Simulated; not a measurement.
Gas-phase electronic energies from the program, PBE0-D4/def2-TZVP geometries. CCSD(T)/CBS adds triple-zeta CCSD(T) − MP2 to the extrapolated MP2 energy (def2 sets, frozen cores). Functionals use def2-TZVPP. For Br outer-core shells are correlated without core-valence functions, which leaves a few kJ/mol of doubt a bond. Scalar relativity is left out up to krypton. Each species was taken in one conformer, which may not be the lowest.

Consider the redistribution: `NB(S)Br` + `CBCl` → `CB(N)S` + `ClBBr`.

```csv
level,ΔE (eV)
PBE-D4,0.03
PBE0,0.05
HF/def2-TZVPP,0.09
HF/def2-QZVPP,0.09
```

What does CCSD(T)/CBS give? (An estimate is asked.)

Computed: +0.04 eV. The listed levels differ from it by -0.01, 0.01, 0.05, 0.05 eV.

Largest T1 diagnostic among the species: 0.011.

In def2-TZVPP, CCSD(T) changes the Hartree–Fock value by −0.06 eV (the triples alone add −0.01 eV) and MP2 changes it by −0.05 eV.

CCSD(T)/CBS has its own doubt, a few kJ/mol and more with outer-core shells, so smaller differences from it don't rank the levels.

Wall times of runs on species here (4 to 10 atoms): PBE-D4/def2-TZVPP single point (4 runs), 1.2 to 4.3 s each; PBE0-D4/def2-TZVP vibrational analysis (3 runs), 21 s to 1.9 min each. They ran on 2 threads of AMD EPYC 7R13 (where recorded). Some hosts were shared with other jobs. The program was a development build.
